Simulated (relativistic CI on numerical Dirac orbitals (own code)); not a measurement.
# Line list: Forbidden lines, Mc¹⁴⁺

Computed by Dirac-Coulomb-Breit CI, orbitals from a KLI potential per configuration, model QED (radiative potential, 1s self-energy scaled to tabulated hydrogen-like ionisation energies up to Z = 110 and extrapolated), unscaled Slater integrals (own radial code, finite nucleus).

Configurations in the expansion (outside the closed core [Xe] 4f14 5d10): 5f14.6s2.6p6.6d, 5f14.6s2.6p6.7s, 5f14.6s2.6p6.6f, 5f14.6s2.6p5.6d2, 5f14.6s2.6p6.7p, 5f14.6s2.6p6.5g, 5f14.6s2.6p6.6g, 5f14.6s2.6p5.6d.6f, 5f14.6s2.6p6.7d, 5f14.6s.6p6.6d2, 5f14.6s2.6p6.8s, 5f14.6s2.6p5.6d.7s, 5f13.6s2.6p6.6d.5g, 5f13.6s2.6p6.6d2, 5f14.6s2.6p6.8p, 5f14.6s2.6p6.7f, 5f14.6s2.6p5.6d.6g, 5f13.6s2.6p6.6d.7s, 5f14.6s.6p6.6d.6f, 5f14.6s2.6p6.9s, 5f14.6s2.6p5.6d.7p, 5f14.6p6.6d3, 5f14.6p5.6d4. Double excitations out of closed p, d and f shells are left out; levels of such configurations are missing from the list, as are those of other unlisted configurations, and high levels can miss mixing partners. These lack a partner that the ground configuration has and come out too high: 5f14.6s2.6p5.6d.6f, 5f14.6s2.6p5.6d.7s, 5f13.6s2.6p6.6d.5g, 5f13.6s2.6p6.6d2, 5f14.6s2.6p5.6d.6g.

| λ vac (nm) | Lower | Upper | Type | A (s⁻¹) | log gf |
| --- | --- | --- | --- | --- | --- |
| 21.282 | 5f14.6s2.6p5.6d2 4G°_9/2 [12] | 5f13.6s2.6p6.6d2 4I°_11/2 [111] | E2 | 1.75e+04 | -5.85 |
| 21.929 | 5f14.6s2.6p5.6d2 2G°_7/2 [8] | 5f13.6s2.6p6.6d2 4I°_9/2 [78] | E2 | 1.56e+04 | -5.95 |
| 22.006 | 5f14.6s2.6p5.6d2 2G°_7/2 [16] | 5f13.6s2.6p6.6d2 4I°_11/2 [111] | E2 | 5.03e+03 | -6.36 |
| 23.195 | 5f14.6s2.6p5.6d2 4D°_7/2 [11] | 5f13.6s2.6p6.6d2 4G°_9/2 [92] | E2 | 1.29e+04 | -5.98 |
| 23.511 | 5f14.6s2.6p5.6d2 2H°_11/2 [15] | 5f13.6s2.6p6.6d2 2H°_11/2 [100] | E2 | 1.08e+04 | -5.97 |
| 23.634 | 5f14.6s2.6p5.6d2 4P°_5/2 [14] | 5f13.6s2.6p6.6d2 4G°_9/2 [92] | E2 | 8.38e+03 | -6.15 |
| 23.818 | 5f14.6s2.6p5.6d2 2G°_7/2 [16] | 5f13.6s2.6p6.6d2 2G°_9/2 [98] | E2 | 1.12e+04 | -6.02 |
| 23.842 | 5f14.6s2.6p5.6d2 4D°_7/2 [11] | 5f13.6s2.6p6.6d2 4G°_11/2 [85] | E2 | 2.34e+04 | -5.62 |
| 23.947 | 5f14.6s2.6p6.6f 2F°_7/2 [23] | 5f13.6s2.6p6.6d2 2G°_9/2 [114] | E2 | 1.11e+04 | -6.02 |
| 23.980 | 5f14.6s2.6p5.6d2 2H°_11/2 [15] | 5f13.6s2.6p6.6d2 2I°_13/2 [91] | E2 | 3.25e+04 | -5.41 |
| 24.219 | 5f14.6s2.6p5.6d2 4D°_5/2 [10] | 5f13.6s2.6p6.6d2 4F°_9/2 [70] | E2 | 4.54e+04 | -5.40 |
| 24.400 | 5f14.6s2.6p5.6d2 4P°_5/2 [14] | 5f13.6s2.6p6.6d2 2H°_9/2 [84] | E2 | 1.56e+04 | -5.86 |
| 24.439 | 5f14.6s2.6p5.6d2 4D°_7/2 [11] | 5f13.6s2.6p6.6d2 4H°_11/2 [76] | E2 | 3.30e+04 | -5.45 |
| 24.451 | 5f14.6s2.6p5.6d2 2F°_7/2 [19] | 5f13.6s2.6p6.6d2 2H°_11/2 [100] | E2 | 2.99e+04 | -5.49 |
| 24.473 | 5f14.6s2.6p5.6d2 4G°_9/2 [12] | 5f13.6s2.6p6.6d2 4H°_11/2 [76] | E2 | 2.82e+04 | -5.52 |
| 24.541 | 5f14.6s2.6p5.6d2 4G°_11/2 [24] | 5f13.6s2.6p6.6d2 4I°_15/2 [109] | E2 | 6.55e+04 | -5.02 |
| 24.615 | 5f14.6s2.6p5.6d2 2F°_7/2 [19] | 5f13.6s2.6p6.6d2 2G°_9/2 [98] | E2 | 2.53e+04 | -5.64 |
| 24.686 | 5f14.6s2.6p5.6d2 4G°_9/2 [12] | 5f13.6s2.6p6.6d2 4I°_13/2 [74] | E2 | 6.55e+04 | -5.08 |
| 24.743 | 5f14.6s2.6p5.6d2 4P°_5/2 [14] | 5f13.6s2.6p6.6d2 4I°_9/2 [78] | E2 | 9.00e+03 | -6.08 |
| 24.781 | 5f14.6s2.6p5.6d2 4F°_5/2 [7] | 5f13.6s2.6p6.6d2 2G°_9/2 [59] | E2 | 4.73e+04 | -5.36 |
| 24.787 | 5f14.6s2.6p6.6f 2F°_5/2 [18] | 5f13.6s2.6p6.6d2 4G°_9/2 [92] | E2 | 1.86e+04 | -5.77 |
| 24.789 | 5f14.6s2.6p5.6d2 2G°_7/2 [16] | 5f13.6s2.6p6.6d2 4G°_11/2 [85] | E2 | 2.04e+04 | -5.65 |
| 24.887 | 5f14.6s2.6p5.6d2 2G°_7/2 [16] | 5f13.6s2.6p6.6d2 2H°_9/2 [84] | E2 | 1.99e+04 | -5.73 |
| 24.894 | 5f14.6s2.6p5.6d2 2H°_11/2 [15] | 5f13.6s2.6p6.6d2 2K°_15/2 [82] | E2 | 6.17e+04 | -5.04 |
| 24.904 | 5f14.6s2.6p5.6d2 4D°_7/2 [11] | 5f13.6s2.6p6.6d2 4F°_9/2 [70] | E2 | 2.75e+04 | -5.59 |
| 24.939 | 5f14.6s2.6p5.6d2 4G°_9/2 [12] | 5f13.6s2.6p6.6d2 4F°_9/2 [70] | E2 | 6.41e+03 | -6.22 |
| 24.972 | 5f14.6s2.6p5.6d2 4D°_5/2 [21] | 5f13.6s2.6p6.6d2 2G°_9/2 [98] | E2 | 1.30e+04 | -5.92 |
| 24.998 | 5f14.6s2.6p5.6d2 2G°_9/2 [22] | 5f13.6s2.6p6.6d2 2H°_11/2 [100] | E2 | 3.19e+04 | -5.45 |
| 25.169 | 5f14.6s2.6p5.6d2 2G°_9/2 [22] | 5f13.6s2.6p6.6d2 2G°_9/2 [98] | E2 | 1.76e+04 | -5.78 |
| 25.220 | 5f14.6s2.6p5.6d2 2G°_7/2 [8] | 5f13.6s2.6p6.6d2 2G°_9/2 [59] | E2 | 2.35e+04 | -5.65 |
| 25.272 | 5f14.6s2.6p5.6d2 4D°_5/2 [21] | 5f13.6s2.6p6.6d2 4G°_9/2 [92] | E2 | 1.79e+04 | -5.77 |
| 25.290 | 5f14.6s2.6p5.6d2 2G°_7/2 [8] | 5f13.6s2.6p6.6d2 2I°_11/2 [58] | E2 | 6.18e+04 | -5.15 |
| 25.411 | 5f14.6s2.6p5.6d2 4P°_5/2 [14] | 5f13.6s2.6p6.6d2 4F°_9/2 [70] | E2 | 7.39e+03 | -6.15 |
| 25.435 | 5f14.6s2.6p5.6d2 2G°_7/2 [16] | 5f13.6s2.6p6.6d2 4H°_11/2 [76] | E2 | 1.13e+04 | -5.88 |
| 25.529 | 5f14.6s2.6p5.6d2 2G°_9/2 [22] | 5f13.6s2.6p6.6d2 2I°_13/2 [91] | E2 | 3.42e+04 | -5.33 |
| 25.654 | 5f14.6s2.6p5.6d2 2F°_7/2 [19] | 5f13.6s2.6p6.6d2 4G°_11/2 [85] | E2 | 1.35e+04 | -5.80 |
| 26.257 | 5f14.6s2.6p5.6d2 2G°_9/2 [22] | 5f13.6s2.6p6.6d2 4G°_11/2 [85] | E2 | 9.38e+03 | -5.93 |
| 35.651 | 5f14.6s2.6p5.6d2 4D°_5/2 [10] | 5f14.6s2.6p5.6d.7s 4F°_9/2 [46] | E2 | 2.73e+04 | -5.28 |
| 37.156 | 5f14.6s2.6p5.6d2 4D°_7/2 [11] | 5f14.6s2.6p5.6d.7s 4F°_9/2 [46] | E2 | 4.19e+04 | -5.06 |
| 37.234 | 5f14.6s2.6p5.6d2 4G°_9/2 [12] | 5f14.6s2.6p5.6d.7s 4F°_9/2 [46] | E2 | 4.62e+04 | -5.02 |
| 37.863 | 5f14.6s2.6p6.6d 2D_3/2 [1] | 5f14.6s2.6p6.7s 2S_1/2 [3] | E2 | 1.45e+05 | -5.21 |
| 38.295 | 5f14.6s2.6p5.6d2 4P°_5/2 [14] | 5f14.6s2.6p5.6d.7s 4F°_9/2 [46] | E2 | 1.29e+04 | -5.55 |
| 39.083 | 5f14.6s2.6p5.6d2 2H°_11/2 [15] | 5f14.6s2.6p5.6d.7s 4F°_9/2 [46] | E2 | 4.89e+04 | -4.95 |
| 48.158 | 5f14.6s2.6p5.6d2 4G°_11/2 [24] | 5f14.6s2.6p5.6d.7s 4F°_9/2 [46] | E2 | 2.73e+04 | -5.02 |
| 48.881 | 5f14.6s2.6p6.6d 2D_5/2 [2] | 5f14.6s2.6p6.7s 2S_1/2 [3] | E2 | 7.40e+04 | -5.28 |

Terms are leading LS components. Brackets give the number of a level in order of energy, since labels repeat. The list gives strong lines, with weight on those to low levels, among the lowest 400 of 1014 levels, so that lines to higher ones, which can be the strongest, are missing. Levels whose partners in the same complex of configurations lie outside the list can be far off, and so can their lines. Rates are taken at the computed energies, electric ones in the length gauge.

At this charge energies of transitions that change n are usually good to better than 1 %, and those within a shell (Δn = 0) to a few per cent. Levels and lines within the n = 5 or 6 shells can be off by up to 10 % or somewhat more, and those that change n by about 2 %, since core polarisation is missing.

LS names give the leading component of a level, which can be under half, so a name can repeat, a term be missing and a line seem to break the LS rules.

Run time: the calculation behind this took 4.9 s on one thread of AMD EPYC 7R43 (Zen 3). The host was shared with other jobs, which can slow a run.
